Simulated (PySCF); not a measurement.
Gas-phase reaction: 2 BrF + C2F5 ⇌ 2 CF3Br + F

Computed with PySCF and rigid-rotor harmonic-oscillator thermochemistry at 1 bar. † marks an energy on the PBE0/def2-TZVP geometry and frequencies; other levels use their own. 6-31G* has spherical d functions here. Open shells (unrestricted): C2F5 (multiplicity 2), F (multiplicity 2); the rest are closed-shell singlets. Spin-orbit splitting is ignored; it lowers the true energy and changes the entropy of F. B3LYP is the form with VWN-RPA correlation. Br: all electrons, no relativistic terms. C2F5: computed as isolated molecules; such fragments, hydroxides, amides, oligomers or adducts are transient or little studied in the gas.

B3LYP/def2-TZVP† gives ΔH°(298 K) = -184 kJ.

### Question
What do PBE/def2-SVP, B3LYP/6-31G*, ωB97M-V/def2-TZVP† give?

### Answer
PBE/def2-SVP: -202 kJ; B3LYP/6-31G*: -213 kJ; ωB97M-V/def2-TZVP†: -216 kJ. For scale, ΔH°(298 K) is -184 kJ at this level, -216 kJ at ωB97M-V/def2-TZVP†, and runs from -323 to -146 kJ over the 18 levels computed.
